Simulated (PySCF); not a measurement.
Species: In(NMe2Et)H3, C₄H₁₄InN.
SMILES: `[H][In]([H])([H])<-[N](C)(C)CC`

The closed-shell ground state was solved at several levels (PySCF, density fitting, gas phase). Geometry: PBE0-D3(BJ)/def2-SVP, one conformer, isolated molecule. Atoms past krypton carry effective core potentials; spin–orbit coupling is left out.

```csv
level,basis functions,total energy (Eh),HOMO (eV),LUMO (eV),gap (eV),dipole (D)
KT2/pcSseg-1 (def2-TZVP on In),205,-410.4578,-6.13,-0.76,5.37,4.24
CAM-B3LYP/def2-SVPD,244,-405.4063,-8.60,0.82,9.42,4.33
```

(1) What might PBE0/pcSseg-1 (def2-TZVP on In) (205 basis functions) give for the same quantities?

(2) Over all these levels, which gives the widest orbital gap and which the narrowest?

(3) How far do the dipole and the HOMO energy spread over the levels?

Answers

(1) Total energy -405.4106 Eh, HOMO -7.23 eV, LUMO 0.10 eV, gap 7.33 eV, dipole 4.32 D.

(2) CAM-B3LYP/def2-SVPD (range-separated hybrid) has the widest, 9.42 eV, and KT2/pcSseg-1 (def2-TZVP on In) (GGA) the narrowest, 5.37 eV. Functional and basis both differ between the two, so the spread mixes both effects.

(3) The dipole runs from 4.24 to 4.33 D (mean 4.30 D) and the HOMO from -8.60 to -6.13 eV.

Wall times with 20 atoms in the input: PBE0/pcSseg-1 In:def2-TZVP NMR shielding, 49 s; KT2/pcSseg-1 In:def2-TZVP NMR shielding, 61 s; TDDFT CAM-B3LYP/def2-SVPD, 1.7 min. They ran on one thread of Arm Neoverse V1. Each time covers all that its run computed. The hosts were shared with other jobs, which can slow a run.
